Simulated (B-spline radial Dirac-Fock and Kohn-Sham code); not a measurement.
Core and valence levels of Es¹⁵⁺

System: einsteinium as Es¹⁵⁺, configuration [Xe] 4f14 5d10 5f4 6s2; nuclear rms radius 5.8505 fm (A = 252).

Input file task.json (cfg lists n, l and occupation; rrms is the nuclear radius in fm):

```json
{"items": [{
  "Z": 99,
  "q": 15,
  "cfg": [[1, 0, 2], [2, 0, 2], [2, 1, 6], [3, 0, 2], [3, 1, 6], [3, 2, 10], [4, 0, 2], [4, 1, 6], [4, 2, 10], [4, 3, 14], [5, 0, 2], [5, 1, 6], [5, 2, 10], [5, 3, 4], [6, 0, 2]],
  "A": 252,
  "rrms": 5.8505,
  "do": ["binding"]
}]}
```

Launch: `python xray_run.py task.json out`

The computed values come from an atomic code on a B-spline grid: Dirac-Fock (average of configuration) total-energy differences with a finite nucleus, the Breit interaction including its frequency dependence, and self-energy and vacuum-polarisation corrections. The model has no electron correlation. Energies are counted from the vacuum level.

All terms are in eV, carry their sign (relaxation lowers the binding energy) and add up to the binding energy; ⟨r⟩ is the mean radius of the orbital in the initial state.

```tsv
subshell	−ε (Koopmans)	relaxation	Breit	self-energy	vacuum polarisation	binding energy	⟨r⟩ (bohr)
1s	139760.7	-105.27	-622.21	-463.35	129.65	138699.5	0.012
2s	27297.8	-60.29	-80.46	-79.87	21.85	27099.0	0.050
2p1/2	26377.7	-66.74	-133.39	-10.15	3.37	26170.8	0.040
2p3/2	20823.3	-59.00	-66.75	-7.44	-0.62	20689.5	0.052
3s	7357.8	-31.83	-16.51	-18.77	5.18	7295.9	0.131
3p1/2	6937.0	-33.65	-27.66	-2.89	0.89	6873.7	0.123
3p3/2	5620.8	-29.44	-12.96	-2.03	-0.20	5576.2	0.143
3d3/2	4970.5	-33.42	-11.91	1.12	-0.23	4926.1	0.123
3d5/2	4717.5	-32.08	-7.93	0.50	-0.21	4677.7	0.129
4s	2212.5	-12.56	-4.04	-5.13	1.43	2192.2	0.283
4p1/2	2016.9	-12.83	-6.84	-0.69	0.23	1996.8	0.281
4p3/2	1656.5	-10.75	-2.77	-0.47	-0.07	1642.4	0.318
4d3/2	1349.0	-11.18	-2.20	0.35	-0.08	1335.9	0.312
4d5/2	1284.2	-10.59	-1.21	0.20	-0.07	1272.5	0.323
4f5/2	878.6	-11.73	-0.26	0.33	-0.06	866.8	0.306
4f7/2	860.9	-11.42	0.19	0.27	-0.06	849.9	0.311
5s	738.0	-3.24	-1.04	-1.37	0.38	732.7	0.577
5p1/2	654.4	-3.12	-1.69	-0.14	0.05	649.5	0.595
5p3/2	559.9	-2.36	-0.62	-0.09	-0.03	556.8	0.665
5d3/2	432.8	-2.06	-0.40	0.11	-0.03	430.4	0.714
5d5/2	417.9	-1.86	-0.18	0.07	-0.02	415.9	0.737
5f	276.0	-1.16	0.08	0.07	-0.02	275.0	0.872
6s	307.0	-0.47	-0.31	-0.42	0.12	305.9	1.111
```

For the deepest level, K (1s), the Breit terms make up -0.449 % of the binding energy, QED -0.241 % and orbital relaxation -0.076 %.

Going to the tabulated ground configuration of the next ion removes an electron from O6,7 (5f), computed at 275.0 eV. NIST lists 294 ± 15 eV as the ionisation energy of this species (theoretical), +19.00 eV from the computed value. Where a p, d or f shell is open in either ion the computed value averages over both j values and all terms, while the table refers to the lowest levels; that difference holds spin-orbit splitting (largest in heavy or highly charged ions), term energies where several electrons share open shells, and correlation, and it can reach 10 % or more.
